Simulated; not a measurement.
Computed with an electronic-structure code on PBE0-D4/def2-TZVP structures; ΔE is electronic, products minus reactants. CBS: MP2 limit from def2 TZ/QZ plus the TZ coupled-cluster correction, frozen cores. This one scheme is used for every species. DFT in def2-TZVPP. B3LYP here is the variant with VWN-RPA as its local correlation; programs differ in this. HSE06 is defined as in plane-wave codes. One conformer a species, not always the lowest.

Consider the formal exchange of groups at the Si–S bond: `O[SiH](S)CF` + CH₄ → `C[SiH](O)CF` + H₂S.

`O[SiH](S)CF`:

Z-matrix (Å, degrees):
```
Si
S 1 2.132
C 1 1.891 2 106.9
O 1 1.640 2 113.1 3 123.4
H 1 1.480 2 109.5 3 -118.5
H 2 1.346 1 92.3 3 -28.5
F 3 1.396 1 110.3 2 49.6
H 3 1.095 1 111.0 2 -70.2
H 3 1.095 1 111.1 2 169.2
H 4 0.959 1 117.6 2 -34.2
```

CH₄:

```xyz
5

C     0.000    0.000    0.000
H     0.695   -0.782    0.306
H    -0.280   -0.150   -1.042
H     0.477    0.973    0.111
H    -0.892   -0.041    0.625
```

`C[SiH](O)CF`:

Z-matrix (Å, degrees):
```
C
Si 1 1.860
H 1 1.094 2 110.7
H 1 1.092 2 110.9 3 120.0
H 1 1.093 2 110.9 3 -119.6
O 2 1.649 1 112.4 3 -174.5
C 2 1.893 1 109.2 3 63.8
H 2 1.486 1 111.6 3 -56.0
H 6 0.959 2 117.1 1 -65.7
F 7 1.402 2 108.6 1 60.9
H 7 1.095 2 112.0 1 179.7
H 7 1.096 2 112.7 1 -58.6
```

H₂S:

Z-matrix (Å, degrees):
```
S
H 1 1.341
H 1 1.341 2 92.3
```

```
             level  ΔE (kJ/mol)  difference from CCSD(T)/CBS
       LDA (SPW92)         71.4                          2.7
            PBE-D4         73.8                          5.1
         revPBE-D4         74.0                          5.3
           BLYP-D4         71.6                          2.9
         r2SCAN-D4         73.4                          4.7
            B97M-V         73.5                          4.8
           PBE0-D4         72.3                          3.6
          B3LYP-D4         70.5                          1.8
        r2SCANh-D4         72.9                          4.2
        r2SCAN0-D4         72.3                          3.6
          HSE06-D4         72.4                          3.7
          BHLYP-D4         70.2                          1.5
      CAM-B3LYP-D4         66.9                         -1.8
           ωB97X-V         68.0                         -0.7
           ωB97M-V         68.1                         -0.6
          PBE-QIDH         71.3                          2.6
               PBE         72.3                          3.6
            revPBE         71.6                          2.9
              BLYP         68.4                         -0.3
            r2SCAN         73.2                          4.5
              PBE0         71.0                          2.3
             B3LYP         67.8                         -0.9
           r2SCANh         72.7                          4.0
           r2SCAN0         72.0                          3.3
             BHLYP         67.0                         -1.7
         CAM-B3LYP         65.5                         -3.2
           LC-ωPBE         66.8                         -1.9
RPA@PBE/def2-TZVPP         61.2                         -7.5
       HF/def2-SVP         64.9                         -3.8
     CCSD/def2-SVP         65.5                         -3.2
  CCSD(T)/def2-SVP         66.8                         -1.9
SCS-MP2/def2-TZVPP         68.1                         -0.6
   CCSD/def2-TZVPP         64.1                         -4.6
CCSD(T)/def2-TZVPP         66.1                         -2.6
     HF/def2-QZVPP         63.7                         -5.0
    MP2/def2-QZVPP         72.5                          3.8
SCS-MP2/def2-QZVPP         69.3                          0.6
      HF/CBS(def2)         63.6                         -5.1
     MP2/CBS(def2)         73.8                          5.1
    CCSD/CBS(def2)         66.6                         -2.1
       CCSD(T)/CBS         68.7                            0
```

Largest T1 diagnostic among the species: 0.012.

Leaving LDA and LC-ωPBE aside and taking each functional with its dispersion term where it has one, the values spread over 7.0 kJ/mol, from CAM-B3LYP-D4 to revPBE-D4.

CCSD(T)/CBS has its own doubt, a few kJ/mol and more with outer-core shells, so smaller differences from it don't rank the levels.

Wall times of runs on species here (3 to 12 atoms): BLYP-D4/def2-TZVPP single point (4 runs), 0.2 to 2.6 s each on 2 to 4 threads; CAM-B3LYP-D4/def2-TZVPP single point (4 runs), 0.25 to 4.1 s each on 2 to 4 threads; r2SCAN0-D4/def2-TZVPP single point (4 runs), 0.5 to 4.8 s each on 2 to 4 threads; BHLYP-D4/def2-TZVPP single point (4 runs), 0.25 to 75 s each on 2 to 4 threads; CCSD(T)/def2-QZVPP single point (2 runs), 4.8 to 8 s each on 2 threads; CCSD(T)/def2-TZVPP single point (4 runs), 0.3 s to 2.3 min each on 2 to 4 threads. They ran on Arm Neoverse V2 or Intel Xeon Platinum 8259CL (where recorded). Some hosts were shared, and the program was a development build.
